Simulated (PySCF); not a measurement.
Ga(H)2(F)(AsH3) (AsFGaH5), SMILES [AsH3].[F][GaH2] (of its parts, which are bonded in the computed structure), neutral, multiplicity 1.

The structure is a stationary point at B3LYP-D3(BJ)/def2-SVP. The structure was generated by enumeration; whether it is a known compound was not checked.

These are TDDFT-PBE/def2-SVPD run with PySCF 2.14.0 values and carry that method's errors.

Vertical excitations.  State labels are in the subgroup Cs.

```tsv
state	symmetry	energy (eV)	λ (nm)	f	main pairs
S1	A"	5.62	221	0.000	HOMO→LUMO 98 %
S2	A"	5.83	213	0.008	HOMO→LUMO+1 97 %
S3	A'	5.93	209	0.000	HOMO→LUMO+2 91 %
S4	A'	6.20	200	0.107	HOMO−1→LUMO 75 %, HOMO−1→LUMO+1 16 %
S5	A"	6.50	191	0.018	HOMO→LUMO+3 98 %
S6	A"	6.57	189	0.007	HOMO−1→LUMO+2 92 %
S7	A'	6.63	187	0.228	HOMO−1→LUMO+1 73 %
S8	A'	6.99	177	0.037	HOMO−1→LUMO+3 86 %
S9	A"	7.11	174	0.001	HOMO−2→LUMO 99 %
S10	A'	7.23	171	0.081	HOMO−3→LUMO 83 %
T1	A"	5.38	230	0	HOMO→LUMO 98 %
T2	A"	5.64	220	0	HOMO→LUMO+1 96 %
T3	A'	5.76	215	0	HOMO−1→LUMO 91 %
T4	A'	5.79	214	0	HOMO−1→LUMO+1 88 %
```
Triplets are in the Tamm–Dancoff approximation, which puts them higher than full response would, so one can lie above its singlet here.
